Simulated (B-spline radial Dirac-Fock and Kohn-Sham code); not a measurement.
Model: Dirac-Fock densities. Program: a radial atomic solver.

**Question.** This computed X-ray form factor belongs to an atom or ion in its tabulated ground configuration. Which?

| sin θ/λ (Å⁻¹) | f₀ |
| --- | --- |
| 0.05 | 38.981 |
| 0.15 | 38.827 |
| 0.4 | 37.800 |
| 0.6 | 36.389 |
| 0.7 | 35.521 |
| 1 | 32.455 |
| 1.8 | 23.601 |
| 3 | 15.191 |
| 6 | 6.642 |

**Answer.** Bh⁶⁸⁺, with 39 electrons in [Kr] 4d3. f₀ tends to the number of electrons as s goes to zero, which the first rows give only roughly, and the rate of fall reflects the nuclear charge, 107.

**Question.** This computed X-ray form factor belongs to an atom or ion in its tabulated ground configuration. Which?

```
sin θ/λ (Å⁻¹)      f₀
         0.05  35.983
          0.3  35.402
          0.4  34.949
          0.9  31.210
          1.1  29.274
          1.2  28.268
          1.8  22.405
            3  14.447
            6   6.129
```

**Answer.** Lr⁶⁷⁺, with 36 electrons in [Ar] 3d10 4s2 4p6. f₀ tends to the number of electrons as s goes to zero, which the first rows give only roughly, and the rate of fall reflects the nuclear charge, 103.

**Question.** This computed X-ray form factor belongs to an atom or ion in its tabulated ground configuration. Which?

```
sin θ/λ (Å⁻¹)      f₀
         0.04  93.358
         0.06  92.577
         0.21  80.558
         0.57  53.904
         0.72  46.989
         0.93  39.499
         1.52  25.829
          2.5  15.045
         5.25   6.480
```

**Answer.** Cm²⁺, with 94 electrons in [Rn] 5f8. f₀ tends to the number of electrons as s goes to zero, which the first rows give only roughly, and the rate of fall reflects the nuclear charge, 96.

**Question.** This computed X-ray form factor belongs to an atom or ion in its tabulated ground configuration. Which?

```
sin θ/λ (Å⁻¹)      f₀
         0.06  32.972
         0.32  32.223
          0.5  31.164
         0.63  30.177
         1.56  21.121
         1.96  17.703
         2.46  14.281
         3.89   8.033
         4.88   5.966
```

**Answer.** Ra⁵⁵⁺, with 33 electrons in [Ar] 3d10 4s2 4p3. f₀ tends to the number of electrons as s goes to zero, which the first rows give only roughly, and the rate of fall reflects the nuclear charge, 88.
